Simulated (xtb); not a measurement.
xtb input (GFN1-xTB):

```bash
xtb mol.xyz --gfn 1 --opt tight --chrg 0 --uhf 0
```
mol.xyz:
```
14

C      2.17727742    -0.03747240     0.03034283
C      0.68879541    -0.05419405    -0.03698260
C     -0.10326725    -0.77325385    -0.85412694
C     -1.50914205    -0.47542158    -0.57266535
C     -1.58390589     0.42765775     0.41844322
C     -0.19154152     0.78305941     0.85522426
H      2.61257750    -0.71699347    -0.70295608
H      2.53652724    -0.33471635     1.02046789
H      2.57533166     0.96406327    -0.16002826
H      0.23795311    -1.46918504    -1.60857276
H     -2.34528723    -0.92239413    -1.09190886
H     -2.48047392     0.84644775     0.84972385
H     -0.02232319     0.55726387     1.91491507
H      0.01639814     1.85326247     0.73694666
```

End of the output:

```
   0.2680   0.2087   0.2385  total (Debye):    1.055

           -------------------------------------------------
          |                Geometry Summary                 |
Note: The following floating-point exceptions are signalling: IEEE_DENORMAL
normal termination of xtb
           -------------------------------------------------

      molecular mass/u    :       80.1279414
   center of mass at/Å    :       -0.0355838      -0.0101720      -0.0123609
  moments of inertia/u·Å² :        0.6298748E+02   0.1538598E+03   0.2105870E+03
rotational constants/cm⁻¹ :        0.2676346E+00   0.1095649E+00   0.8005068E-01

 * 10 selected distances

     #   Z          #   Z                                           value/Å
     2   6 C        3   6 C                                       1.3451559 (max)
     4   6 C        5   6 C                                       1.3417747
     1   6 C        7   1 H                                       1.0902746
     1   6 C        8   1 H                                       1.0924423
     1   6 C        9   1 H                                       1.0924423
     3   6 C       10   1 H                                       1.0806301
     4   6 C       11   1 H                                       1.0808304
     5   6 C       12   1 H                                       1.0796400 (min)
     6   6 C       13   1 H                                       1.0944170
     6   6 C       14   1 H                                       1.0944170

 * 2 distinct bonds (by element types)

   Z      Z             #   av. dist./Å        max./Å        min./Å
   1 H    6 C           8     1.0881367     1.0944170     1.0796400
   6 C    6 C           2     1.3434653     1.3451559     1.3417747

optimized geometry written to: xtbopt.xyz

           -------------------------------------------------
          | TOTAL ENERGY              -16.964117181632 Eh   |
          | GRADIENT NORM               0.000024191115 Eh/α |
          | HOMO-LUMO GAP               3.639830493695 eV   |
           -------------------------------------------------

------------------------------------------------------------------------
------------------------------------------------------------------------
 total:
 SCF:
 ANC optimizer:
```
